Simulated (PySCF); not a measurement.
BrGaH2O2, SMILES [OH][Ga]([OH])[Br]. Atoms are numbered in the order given.

```xyz
6

Ga    -0.0022     0.7532     0.0000
Br    -0.0138    -1.5320     0.0000
O     -1.5510     1.6219     0.0000
H     -1.4356     2.5824     0.0000
O      1.5103     1.6949     0.0000
H      2.3110     1.1536     0.0000
```
Charge 0, spin multiplicity 1.

The structure is a stationary point at B3LYP-D3(BJ)/def2-SVP. Other conformers were not sampled.

Method: B3LYP/def2-TZVP (PySCF).

ESP charges are fitted to the potential on shells at 1.4 to 2.0 van der Waals radii. Atomic charges (e):

```tsv
atom	meta-Löwdin	ESP fit	Mulliken	Löwdin	IAO
Ga1	0.95	(withheld)	0.66	-0.16	1.01
Br2	-0.24	(withheld)	-0.25	0.19	-0.24
O3	-0.70	(withheld)	-0.52	-0.19	-0.75
H4	0.35	(withheld)	0.32	0.18	0.36
O5	-0.70	(withheld)	-0.53	-0.20	-0.76
H6	0.35	(withheld)	0.32	0.18	0.37
```

Task: Complete the blanks. (Estimate from the structure and the level; the computed values follow.)

Result: 
- Ga1, ESP fit: 0.80
- Br2, ESP fit: -0.22
- O3, ESP fit: -0.70
- H4, ESP fit: 0.43
- O5, ESP fit: -0.66
- H6, ESP fit: 0.35
